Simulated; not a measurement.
Reactions of `C=N[BH][AlH][NH2]`.

Program: an electronic-structure code. Geometries: PBE0-D4/def2-TZVP. ΔE: electronic, gas phase. CCSD(T)/CBS is the MP2 limit (def2-TZVPP, def2-QZVPP) plus CCSD(T) − MP2 in def2-TZVPP, frozen cores. This one scheme is used for every species. Functionals use def2-TZVPP. B3LYP here is the variant with VWN-RPA as its local correlation; programs differ in this. For Ga, Se outer-core shells are correlated without core-valence functions, which leaves a few kJ/mol of doubt a bond. Scalar relativity is left out up to krypton. One conformer a species, not always the lowest.

| reaction | PBE-D4 (kcal/mol) | CCSD/CBS(def2) (kcal/mol) | B3LYP-D4 (kcal/mol) | CCSD(T)/CBS(def2) (kcal/mol) |
| --- | --- | --- | --- | --- |
| `C=N[BH][AlH][NH2]` + HCl → `[NH2][AlH][Cl]` + `BN=C` | -38.8 | -45.1 | -43.3 | -43.9 |
| `C=N[BH][AlH][NH2]` + `[SiH3][GaH2]` → `[NH2][AlH][GaH2]` + `C=NB[SiH3]` | -2.1 | -3.5 | -2.8 | -3.2 |
| `C=N[BH][AlH][NH2]` + H₂Se → `[NH2][AlH][SeH]` + `BN=C` | -28.7 | -33.9 | -31.5 | -33.1 |
| `C=N[BH][AlH][NH2]` + H–F → `[NH2][AlH][BH]F` + `C=N` | 7.2 | -0.5 | 3.0 | 1.2 |
| `C=N[BH][AlH][NH2]` + `CCl` → `C=NBCCl` + `[NH2][AlH2]` | -0.5 | -4.8 | -3.4 | -4.1 |
| `C=N[BH][AlH][NH2]` + H–F → `C=NBF` + `[NH2][AlH2]` | -25.3 | -31.2 | -31.1 | -29.5 |
| `C=N[BH][AlH][NH2]` + `[SiH3]N[SiH3]` → `[NH2][AlH][N]([SiH3])[SiH3]` + `BN=C` | -23.7 | -28.9 | -27.8 | -28.6 |

Largest T1 diagnostic: 0.017, for `C=N[BH][AlH][NH2]`.

Wall times of runs on species here (2 to 14 atoms): PBE-D4/def2-TZVPP single point (18 runs), 0.2 to 5 s each; PBE0-D4/def2-TZVP vibrational analysis (16 runs), 1.2 s to 3.7 min each. They ran on 2 to 4 threads of various AMD EPYC, Arm Neoverse and Intel Xeon processors (where recorded). Some hosts were shared, so the times are rough. The program was a development build.
